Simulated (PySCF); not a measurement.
C4H7ClSi, SMILES [SiH3][C@@H]1C=C(Cl)C1. Heavy atoms are numbered as in [SiH3:1][C@@H:2]1[CH:3]=[C:4]([Cl:5])[CH2:6]1. Hydrogens are named by the atom that carries them.

The structure is a stationary point at B3LYP-D3(BJ)/def2-SVP. The structure was generated by enumeration; whether it is a known compound was not checked.

All values below come from PySCF with ωB97X/def2-TZVP.

ESP charges are fitted to the potential on shells at 1.4 to 2.0 van der Waals radii. Atomic charges (e), one atom of each kind:

| atom | Mulliken | Löwdin | ESP fit | IAO | meta-Löwdin |
|---|---|---|---|---|---|
| Si1 (SiH3) | 0.21 | 0.29 | 0.13 | 0.65 | 0.51 |
| C2 (CH) | -0.12 | -0.32 | 0.12 | -0.38 | -0.29 |
| C3 (CH) | -0.19 | -0.13 | -0.34 | -0.17 | -0.14 |
| C4 | -0.05 | -0.48 | 0.14 | -0.02 | 0.00 |
| Cl5 | -0.06 | 0.39 | -0.09 | -0.03 | -0.05 |
| C6 (CH2) | -0.19 | -0.19 | -0.43 | -0.25 | -0.19 |
| H on Si1 | -0.04 | -0.04 | -0.06 | -0.13 | -0.10 |
| H on C2 | 0.11 | 0.15 | 0.07 | 0.14 | 0.11 |
| H on C3 | 0.15 | 0.13 | 0.20 | 0.16 | 0.13 |
| H on C6 | 0.12 | 0.14 | 0.17 | 0.15 | 0.12 |

Q: Give the Mayer and Wiberg (Löwdin basis) orders of the bonds. (Estimate from the structure and the level; the computed values follow.)

A: 
```csv
bond,Mayer,Wiberg
Si1–C2,0.92,1.09
C2–C3,0.99,1.14
C3–C4,1.77,1.92
C4–Cl5,1.15,1.74
C2–C6,1.01,1.07
C4–C6,1.03,1.18
```
